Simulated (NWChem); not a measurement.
```json
[
 {"": "A", "SMILES": "[InH2][Br]", "formula": "InH2Br", "geometry optimised at": "PBE0/def2-SVP"},
 {"": "B", "SMILES": "[Br][InH][F]", "formula": "InHBrF", "geometry optimised at": "PBE0/def2-SVP"},
 {"": "C", "SMILES": "B(F)F", "formula": "BHF2", "geometry optimised at": "PBE0/def2-SVP"},
 {"": "D", "SMILES": "[NH2][CdH]", "formula": "CdNH3", "geometry optimised at": "PBE0/def2-SVP"}
]
```

### Question
Rank by lowest singlet excitation energy, lowest first, as NWChem gives it at PBE0/def2-SVPD, TDA; def2 core potentials past Kr.

### Answer
A (4.51 eV), D (4.89 eV), B (5.22 eV), C (8.66 eV)
